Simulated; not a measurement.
Question: These are the eigenvalues of the occupied orbitals of an atom or ion with whole-number occupations (eV). All-electron calculation, Dirac Kohn-Sham, relativistic LDA (MacDonald-Vosko exchange, VWN5 correlation), spin-unpolarised, spherical densities, finite nucleus; Fermi nuclear charge, rms radius of each element as measured or else 0.836 A^(1/3) + 0.57 fm. Program: a radial shooting solver on a logarithmic mesh with Libxc functionals.

| orbital | eigenvalue |
|---|---|
| 1s1/2 | -123683.0 |
| 2s1/2 | -25565.82 |
| 2p1/2 | -24803.87 |
| 2p3/2 | -20609.27 |
| 3s1/2 | -8496.641 |
| 3p1/2 | -8152.427 |
| 3p3/2 | -7154.693 |
| 3d3/2 | -6616.741 |
| 3d5/2 | -6413.876 |
| 4s1/2 | -3894.002 |
| 4p1/2 | -3739.312 |
| 4p3/2 | -3413.395 |
| 4d3/2 | -3175.517 |
| 4d5/2 | -3109.323 |

Which element is it, and in what charge state? The configuration may be excited. Open shells, if any, fill j = l - 1/2 first.

Answer: Z = 94, plutonium, charge +53: Pu53+ in [Kr] 4d5. The list shows which subshells hold electrons but not how many an open one holds; the 1s level, -4545.3 hartree, gives Z - s = 95.3 by -(Z - s)^2/2, which with screening and relativity narrows Z to a few neighbours, and the depths of the outer levels then fix element, charge and occupations together.

Cost: the calculation behind this took 0.16 s on one thread (processor not recorded).
